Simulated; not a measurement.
Program: an electronic-structure code.

The input (input.yaml):

```yaml
accuracy: low
crystal:
  lattice:
    - [7.474581, 0.0, 0.0]
    - [0.0, 7.474581, 0.0]
    - [0.0, 0.0, 7.474581]
  atoms:
    - { symbol: C, position: [0.68406005, 0.72172823, 0.46750415] }
    - { symbol: C, position: [0.6348733, 0.89244403, 0.5414482] }
    - { symbol: "N", position: [0.56537201, 1.00795037, 0.61425893] }
    - { symbol: H, position: [0.70344048, 0.63665576, 0.59062406] }
    - { symbol: H, position: [0.5713007, 0.68245644, 0.38201963] }
    - { symbol: H, position: [0.8128003, 0.73452029, 0.40175102] }
    - { symbol: C, position: [0.12005352, 0.36858701, -0.05640413] }
    - { symbol: C, position: [0.24170466, 0.3871866, 0.1041383] }
    - { symbol: "N", position: [0.33386107, 0.36706627, 0.23112013] }
    - { symbol: H, position: [0.18935342, 0.34917558, -0.19027152] }
    - { symbol: H, position: [0.03720384, 0.25951561, -0.03519656] }
    - { symbol: H, position: [0.03485362, 0.48525672, -0.07620394] }
    - { symbol: C, position: [0.80295178, 0.80050276, -0.0183269] }
    - { symbol: C, position: [0.67403191, 0.66151385, -0.04969146] }
    - { symbol: "N", position: [0.56083061, 0.56046338, -0.09978718] }
    - { symbol: H, position: [0.73006004, 0.92613311, -0.06435583] }
    - { symbol: H, position: [0.8578805, 0.79211835, 0.11627163] }
    - { symbol: H, position: [0.91911829, 0.81025261, -0.11514981] }
    - { symbol: C, position: [0.72887935, 0.2647162, 0.33498943] }
    - { symbol: C, position: [0.81539858, 0.3285036, 0.49482138] }
    - { symbol: "N", position: [0.90596321, 0.39430055, 0.59928354] }
    - { symbol: H, position: [0.74303825, 0.35941688, 0.21893934] }
    - { symbol: H, position: [0.7921479, 0.14261686, 0.29278268] }
    - { symbol: H, position: [0.59859345, 0.21027399, 0.33863934] }
    - { symbol: C, position: [0.20700832, 0.68013835, 0.49436156] }
    - { symbol: C, position: [0.10029194, 0.82524173, 0.41830555] }
    - { symbol: "N", position: [0.01764777, 0.949787, 0.3688813] }
    - { symbol: H, position: [0.10680251, 0.57207867, 0.52255118] }
    - { symbol: H, position: [0.28969565, 0.65810024, 0.379934] }
    - { symbol: H, position: [0.28887585, 0.70611515, 0.61388296] }
    - { symbol: C, position: [0.28703308, -0.06045189, 0.91339982] }
    - { symbol: C, position: [0.40007513, -0.06767515, 1.065701] }
    - { symbol: "N", position: [0.47520732, -0.06895516, 1.19876147] }
    - { symbol: H, position: [0.34325917, -0.01069559, 0.79175717] }
    - { symbol: H, position: [0.25452109, -0.20442167, 0.87812311] }
    - { symbol: H, position: [0.16545124, 0.0165678, 0.95618898] }
basis:
  ecutwfc: 420.0
kpoints:
  mp_grid: { grid: [1, 1, 1] }
hamiltonian:
  xc: pbe
  dispersion: d3bj
scf:
  occupations: { method: fermi_dirac, width: 0.05 }
  lower_state_search: "off"
  max_iter: 80
md:
  timestep: -0.5
  n_steps: 25
  ensemble: nvt_langevin
  temperature: 500.0
  initial_velocities: maxwell_boltzmann
  seed: 980074
  friction: 0.05
  masses: [{ species: H, mass: 2.014 }]
```

Command:

```bash
$ dft run input.yaml --threads 1 --pin off --max-ram 3072MiB --backend cpu --events-out ev --progress --plain --runs-dir out
```

Problem. What does the program answer?

Solution. The program refused the input.

```
Error: invalid value for `md.timestep`: must be finite and > 0; got -0.5 fs
```

Timing: the PBE-D3(BJ) dynamics run behind this (36 atoms in its input) lasted 0.03 s of wall time on one thread of Arm Neoverse V1. The host was shared, so the time is rough. The program was a development build.
